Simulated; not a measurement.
Species: I V. Configuration: [Kr] 4d10 5s2 5p1. Calculated with a radial shooting solver on a logarithmic mesh with Libxc functionals: Dirac Kohn-Sham, LDA (Slater exchange, Perdew-Wang correlation), spin-unpolarised, spherical densities, point nucleus; open shells fill j = l - 1/2 first.

Spin-orbit splittings of the eigenvalues, e(l+1/2) - e(l-1/2), with zeta = 2 splitting/(2l+1) and mean radii in bohr:

shell  occ.  splitting (eV)  zeta (eV)  <r> j=l-1/2  <r> j=l+1/2
2p        6           298.3      198.9      0.09850       0.1042
3p        6           56.13      37.42       0.3043       0.3159
3d       10           11.82      4.727       0.2866       0.2903
4p        6           11.08      7.386       0.7714       0.7997
4d       10           1.750     0.7001       0.9069       0.9179
5p        1           1.654      1.102        1.983        2.045

Time and hardware: the calculation behind this needed 0.18 s of wall time on one thread (processor not recorded).
